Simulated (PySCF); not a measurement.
Geometry:
```json
{"atom": "B1", "x (Å)": "-0.043", "y (Å)": "2.086", "z (Å)": "0.635"}
{"atom": "P2", "x (Å)": "0.474", "y (Å)": "0.304", "z (Å)": "1.092"}
{"atom": "C3", "x (Å)": "2.057", "y (Å)": "-0.210", "z (Å)": "0.332"}
{"atom": "C4", "x (Å)": "2.540", "y (Å)": "-1.612", "z (Å)": "0.666"}
{"atom": "C5", "x (Å)": "-0.720", "y (Å)": "-0.996", "z (Å)": "0.694"}
{"atom": "C6", "x (Å)": "-1.454", "y (Å)": "-0.923", "z (Å)": "-0.622"}
{"atom": "C7", "x (Å)": "-2.188", "y (Å)": "-0.661", "z (Å)": "0.649"}
{"atom": "H8", "x (Å)": "-0.204", "y (Å)": "2.055", "z (Å)": "-0.580"}
{"atom": "H9", "x (Å)": "-1.054", "y (Å)": "2.342", "z (Å)": "1.270"}
{"atom": "H10", "x (Å)": "0.924", "y (Å)": "2.761", "z (Å)": "0.964"}
{"atom": "H11", "x (Å)": "0.714", "y (Å)": "0.086", "z (Å)": "2.475"}
{"atom": "H12", "x (Å)": "1.913", "y (Å)": "-0.078", "z (Å)": "-0.754"}
{"atom": "H13", "x (Å)": "2.788", "y (Å)": "0.556", "z (Å)": "0.635"}
{"atom": "H14", "x (Å)": "3.514", "y (Å)": "-1.810", "z (Å)": "0.193"}
{"atom": "H15", "x (Å)": "2.667", "y (Å)": "-1.750", "z (Å)": "1.752"}
{"atom": "H16", "x (Å)": "1.840", "y (Å)": "-2.381", "z (Å)": "0.307"}
{"atom": "H17", "x (Å)": "-0.454", "y (Å)": "-1.995", "z (Å)": "1.056"}
{"atom": "H18", "x (Å)": "-1.624", "y (Å)": "-1.866", "z (Å)": "-1.147"}
{"atom": "H19", "x (Å)": "-1.251", "y (Å)": "-0.066", "z (Å)": "-1.270"}
{"atom": "H20", "x (Å)": "-2.880", "y (Å)": "-1.419", "z (Å)": "1.025"}
{"atom": "H21", "x (Å)": "-2.475", "y (Å)": "0.373", "z (Å)": "0.861"}
```

Geometry: PBE0-D3(BJ)/def2-SVP; GIAO shifts from PySCF 2.14.0 with density-fitted response routines, gas phase, non-relativistic, averaged over equivalent atoms.

At PBE/pcSseg-1 (196 basis functions, 36 s wall time on 1 thread of an Arm Neoverse V2, shared host):
```tsv
atoms	δ (ppm)
B1	-55.3
P2	-7.6
C3	22.3
C4	12.0
C7	5.8
C6	3.2
C5	2.2
H11	4.99
H13	1.63
H12	1.50
H14/H15/H16	1.24
H21	1.14
H19	0.90
H17	0.88
H20	0.77
H18	0.58
H8/H9/H10	0.54
```

Chemical shifts δ = σref − σ; 11B (σ = 94.77 ppm) against BF3·OEt2; 31P (σ = 295.64 ppm) against H3PO4; 13C (σ = 180.03 ppm), 1H (σ = 31.20 ppm) vs TMS, all at this level.

**Question.** Predict the values at PBE0/pcSseg-1 on the same geometry.

**Answer.** 
```tsv
atoms	δ at PBE0/pcSseg-1	change
B1	-52.3	+3.0
P2	-14.8	-7.2
C3	19.8	-2.5
C4	11.6	-0.4
C7	4.9	-0.9
C6	2.5	-0.7
C5	-0.1	-2.3
H11	4.80	-0.19
H13	1.51	-0.12
H12	1.42	-0.08
H14/H15/H16	1.23	-0.01
H21	1.12	-0.02
H19	0.87	-0.03
H17	0.72	-0.16
H20	0.77	+0.00
H18	0.58	+0.00
H8/H9/H10	0.49	-0.05
```

δ = σ(ref) − σ, references computed at the same level: 11B (σ = 100.73 ppm) against BF3·OEt2; 31P (σ = 310.13 ppm) vs H3PO4; 13C (σ = 184.41 ppm) and 1H (σ = 31.27 ppm) against TMS.

The largest change is at P2 (phosphorus bonded to 2 C, B, H). Cost: 196 basis functions, 24 s wall time on 1 thread of an Arm Neoverse V2, shared host. The order of the carbon signals is the same at both levels.

Experimental scales use liquid or dissolved standards, which lie at an offset from isolated H3PO4.
